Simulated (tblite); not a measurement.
Compound: C8H14OSi.
Numbering: `[CH2:1]=[C:2]([CH:3]=[O:4])[SiH2:5][CH:6]1[CH2:7][CH2:8][CH2:9][CH2:10]1` (hydrogens: H11, H12 on C1; H13 on C3; H14, H15 on Si5; H16 on C6; H17, H18 on C7; H19, H20 on C8; H21, H22 on C9; H23, H24 on C10)

Computed with GFN2-xTB (tblite), gas phase: L-BFGS steps from a force-field or distance-geometry start until the largest atomic force falls under 0.01 eV/Å.

Step 44: E = -816.7246 eV
```
atom  x, y, z in Å  |  force x, y, z in eV/Å
C1      2.7227    1.3075    0.1749   -0.011   0.012   0.007
C2      2.6126   -0.0088    0.0065    0.018   0.004  -0.028
C3      3.8019   -0.8206   -0.2379   -0.023   0.013   0.019
O4      3.7478   -2.0119   -0.4197    0.005   0.004   0.000
Si5     1.0534   -1.0939    0.0127    0.055   0.005  -0.027
C6     -0.5309   -0.0794    0.2883   -0.008  -0.004   0.001
C7     -1.7556   -0.9772    0.4584   -0.027  -0.003  -0.005
C8     -2.9429   -0.0289    0.2721   -0.016  -0.007   0.004
C9     -2.4509    1.0562   -0.7039   -0.026  -0.013   0.032
C10    -0.9464    0.8016   -0.8934   -0.024  -0.001  -0.012
H11     1.8660    1.9368    0.3494   -0.010  -0.022   0.009
H12     3.6804    1.8109    0.1437   -0.016  -0.020  -0.002
H13     4.7740   -0.2855   -0.2486   -0.049   0.005   0.001
H14     1.2100   -2.0755    1.0869   -0.013  -0.009   0.038
H15     0.9457   -1.7344   -1.2995    0.021  -0.033  -0.029
H16    -0.4535    0.5468    1.1822    0.008   0.028  -0.006
H17    -1.7626   -1.7430   -0.3186    0.002   0.018  -0.030
H18    -1.7733   -1.4856    1.4213    0.003   0.035   0.016
H19    -3.8195   -0.5503   -0.1115    0.004  -0.001   0.011
H20    -3.2171    0.4174    1.2296    0.029   0.000  -0.014
H21    -2.9827    0.9990   -1.6544    0.046   0.007   0.012
H22    -2.6268    2.0506   -0.2924    0.007  -0.009   0.018
H23    -0.3784    1.7297   -0.9462    0.001  -0.007   0.007
H24    -0.7857    0.2582   -1.8253    0.025  -0.002  -0.022
```

Step 45: E = -816.7253 eV
```
atom  x, y, z in Å  |  force x, y, z in eV/Å
C1      2.7197    1.3078    0.1760   -0.013   0.019   0.010
C2      2.6104   -0.0084    0.0082    0.021   0.013  -0.032
C3      3.8002   -0.8173   -0.2379   -0.013  -0.001   0.022
O4      3.7471   -2.0086   -0.4189    0.009  -0.014  -0.005
Si5     1.0551   -1.0974    0.0143    0.022   0.031  -0.020
C6     -0.5291   -0.0807    0.2865   -0.029   0.002  -0.005
C7     -1.7551   -0.9768    0.4548   -0.028  -0.020  -0.001
C8     -2.9416   -0.0272    0.2734   -0.012  -0.004   0.008
C9     -2.4498    1.0569   -0.7034   -0.009  -0.007   0.027
C10    -0.9456    0.7991   -0.8962   -0.020   0.004  -0.010
H11     1.8632    1.9360    0.3528   -0.022  -0.012   0.010
H12     3.6769    1.8117    0.1426   -0.012  -0.017  -0.001
H13     4.7713   -0.2812   -0.2495   -0.039   0.009  -0.001
H14     1.2085   -2.0766    1.0898   -0.007  -0.019   0.052
H15     0.9480   -1.7419   -1.2949    0.021  -0.037  -0.047
H16    -0.4538    0.5462    1.1807    0.014   0.022  -0.017
H17    -1.7652   -1.7393   -0.3248    0.010   0.005  -0.043
H18    -1.7723   -1.4891    1.4151    0.002   0.027   0.035
H19    -3.8216   -0.5461   -0.1056    0.010  -0.003   0.004
H20    -3.2097    0.4182    1.2327    0.022   0.013  -0.007
H21    -2.9837    1.0026   -1.6529    0.047   0.004   0.017
H22    -2.6213    2.0513   -0.2898    0.005  -0.010   0.012
H23    -0.3772    1.7271   -0.9512    0.002  -0.012   0.004
H24    -0.7863    0.2535   -1.8274    0.016   0.007  -0.012
```

Problem. Estimate the geometry and energy of step 46. (The exact step hangs on the optimiser's Hessian estimate; all steps are aligned on step 45, rigid shifts and turns removed.)

Solution. E = -816.7260 eV, largest force 0.063 eV/Å
```
atom  x, y, z in Å  |  force x, y, z in eV/Å
C1      2.7164    1.3085    0.1775   -0.013   0.017   0.009
C2      2.6084   -0.0076    0.0095    0.009   0.016  -0.030
C3      3.7983   -0.8138   -0.2375   -0.001  -0.017   0.014
O4      3.7467   -2.0053   -0.4181    0.011  -0.026  -0.005
Si5     1.0571   -1.1007    0.0157   -0.022   0.035  -0.009
C6     -0.5278   -0.0823    0.2844   -0.036   0.004  -0.011
C7     -1.7552   -0.9769    0.4510   -0.016  -0.030   0.003
C8     -2.9403   -0.0255    0.2750   -0.003  -0.002   0.011
C9     -2.4487    1.0576   -0.7023    0.014   0.002   0.013
C10    -0.9451    0.7965   -0.8992   -0.006   0.004  -0.003
H11     1.8599    1.9354    0.3566   -0.032   0.000   0.011
H12     3.6732    1.8122    0.1413   -0.004  -0.007   0.002
H13     4.7678   -0.2764   -0.2506   -0.017   0.015  -0.002
H14     1.2069   -2.0782    1.0938   -0.002  -0.012   0.049
H15     0.9511   -1.7506   -1.2907    0.023  -0.033  -0.049
H16    -0.4540    0.5457    1.1786    0.017   0.010  -0.030
H17    -1.7680   -1.7353   -0.3322    0.015  -0.006  -0.044
H18    -1.7714   -1.4924    1.4090   -0.001   0.016   0.044
H19    -3.8238   -0.5415   -0.0993    0.009  -0.006  -0.003
H20    -3.2013    0.4194    1.2360    0.011   0.024   0.005
H21    -2.9840    1.0065   -1.6510    0.038   0.001   0.015
H22    -2.6154    2.0520   -0.2869    0.001  -0.008   0.009
H23    -0.3757    1.7238   -0.9564    0.002  -0.015   0.001
H24    -0.7868    0.2486   -1.8299    0.003   0.018   0.000
```

The energy changes by -0.0007 eV. The first-order estimate −F·Δx gives -0.0010 eV and the mean of the old and new forces, exact on a quadratic surface, -0.0007 eV. The step makes an angle of 78° with the force vector and moves no atom by more than 0.010 Å.

What follows is the cost of the whole relaxation. Time: 1.1 s of wall time. Hardware: one thread, Intel Xeon Platinum 8488C (x86_64), shared host with 96 logical CPUs at a one-minute load of 42.
